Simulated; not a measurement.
Calculated with an electronic-structure code (gas phase, PBE0-D4/def2-TZVP geometries, no zero-point term in ΔE). CBS: MP2 limit from def2 TZ/QZ plus the TZ coupled-cluster correction, frozen cores. This one scheme is used for every species. def2 core potentials past Kr. For Te outer-core shells are correlated without core-valence functions, which leaves a few kJ/mol of doubt a bond. One conformer a species, not always the lowest.

Reaction (substitution at a C–O bond): `O=COC(F)[SiH3]` + H₂Te → `FC([SiH3])[TeH]` + `O=CO`

```json
{"species": "`O=COC(F)[SiH3]`", "CCSD/CBS(def2) energy (Eh)": "-618.25640"}
{"species": "H₂Te", "CCSD/CBS(def2) energy (Eh)": "-268.90026"}
{"species": "`FC([SiH3])[TeH]`", "CCSD/CBS(def2) energy (Eh)": "-697.59130"}
{"species": "`O=CO`", "CCSD/CBS(def2) energy (Eh)": "-189.57721"}
```

Problem. Work out ΔE.

Solution. ΔE = (-697.59130) + (-189.57721) − (-618.25640) − (-268.90026) = -0.01185 Eh = -7.4 kcal/mol. CCSD(T)/CBS gives -8.1 kcal/mol.

Largest T1 diagnostic among the species: 0.016.

The D4 term adds −1.0 kcal/mol with B3LYP and −0.5 kcal/mol with PBE0; it sums over pairs of atoms, weighted by their polarisabilities, and B3LYP, whose exchange is more repulsive, gets the larger term. In def2-TZVPP, CCSD(T) changes the Hartree–Fock value by −4.6 kcal/mol (the triples alone add −0.7 kcal/mol) and MP2 changes it by −7.1 kcal/mol. From PBE to PBE0 (25 % exact exchange), in def2-TZVPP and without D4, ΔE moves by +1.0 kcal/mol.

B3LYP here is the variant with VWN-RPA as its local correlation; programs differ in this.

Wall-clock times of runs on species here (3 to 11 atoms): PBE0-D4/def2-TZVPP single point (4 runs), 0.25 to 3.7 s each; PBE0-D4/def2-TZVP relaxation (4 runs), 1.4 to 60 s each; PBE0-D4/def2-TZVP vibrational analysis (3 runs), 1.5 s to 2.8 min each; CCSD(T)/def2-TZVPP single point (4 runs), 0.75 s to 5.2 min each. They ran on 2 to 4 threads of various AMD EPYC and Arm Neoverse processors (where recorded). Some hosts were shared, so the times are rough. The program was a development build.
